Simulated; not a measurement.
Coupled-cluster diagnostics for B5⁺.

Geometry of the singlet (B3LYP-D4/def2-SVP):

Cartesian coordinates in Å:
```
B -0.3191 2.3853 0.1077
B -0.0907 0.6754 0.0303
B 0.2489 -1.8588 -0.0838
B -0.5687 -0.7159 0.5949
B 0.7296 -0.4860 -0.6490
```

Correlated methods freeze 5 core orbitals. Another isomer (singlet) lies 4.41 eV lower at PBE0-D4/def2-TZVP; other spin states weren't run for this one.

Q: Estimate the CCSD(T) correlation energy, the shares of MP2 and (T), T1 and the reference's ⟨S²⟩ for: charge 1, singlet, own geometry in def2-TZVPP; and the rough time on 4 threads of AMD EPYC 9R45 on a shared host.

A: 
```tsv
state	basis	correlation (eV)	MP2 share (%)	(T) share (%)	T1	⟨S²⟩ (pure)	wall time	remarks
charge 1, singlet, own geometry	def2-TZVPP	-14.001	78.4	11.7	0.121	0.00 (0.00)	6.5 s	large T1, restricted SCF unstable
```
Customary marks for T1 are 0.02 (closed shells), 0.045 (open shells) and about 0.05 (3d metals). T1 exceeds 0.02 in 1 of 1 rows and 0.045 in 1; the higher it lies, the less the single-reference result can be trusted.
